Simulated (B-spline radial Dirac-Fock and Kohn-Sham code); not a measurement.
**Auger decay of the N6 hole in At⁺**

System: astatine as At⁺, configuration [Xe] 4f14 5d10 6s2 6p4.

The run's input, task.json:

```json
{"items": [{
  "Z": 85,
  "q": 1,
  "cfg": [[1, 0, 2], [2, 0, 2], [2, 1, 6], [3, 0, 2], [3, 1, 6], [3, 2, 10], [4, 0, 2], [4, 1, 6], [4, 2, 10], [4, 3, 14], [5, 0, 2], [5, 1, 6], [5, 2, 10], [6, 0, 2], [6, 1, 4]],
  "A": 210,
  "rrms": 5.5391,
  "do": ["binding", "quiet", "decay"],
  "holes": ["K", "L1", "L2", "L3", "M1", "M2", "M3", "M4", "M5", "N1", "N2", "N3", "N4", "N5", "N6", "N7"]
}]}
```

Run with: `python xray_run.py task.json out`

Method: independent-particle radiative and Coulomb Auger rates from relativistic LDA hole-state orbitals, with Dirac-Fock energies. Computed with a radial atomic solver. Kinetic energies are configuration averages from the vacuum level; the two-hole energies are estimated from single-hole states.

```tsv
transition	kinetic energy (eV)	width (meV)	share (%)
N6-O2P1	13.77	5.24	3.7
N6-O3O4	–	23.4	16.8
N6-O3O5	–	7.45	5.3
N6-O2P2	27.55	1.58	1.1
N6-O2P3	31.59	1.97	1.4
N6-O3P1	–	2.08	1.5
N6-O3P2	–	1.76	1.3
N6-O3P3	–	0.905	0.6
N6-O4O4	91.97	32.2	23.0
N6-O4O5	95.81	46.0	32.9
N6-O5O5	100.0	4.00	2.9
N6-O4P1	120.4	2.36	1.7
N6-O4P2	134.1	3.56	2.5
N6-O5P2	138.0	2.60	1.9
N6-O4P3	138.1	2.77	2.0
N6-O5P3	142.1	1.08	0.8
```

A dash stands for an energy that rests on an unreliable hole state.

The listed channels hold 99 % of the non-radiative rate. Summed by principal shells, of 0.140 eV in all: NOO 80.9 %, NOP 18.9 %, NPP 0.2 %.
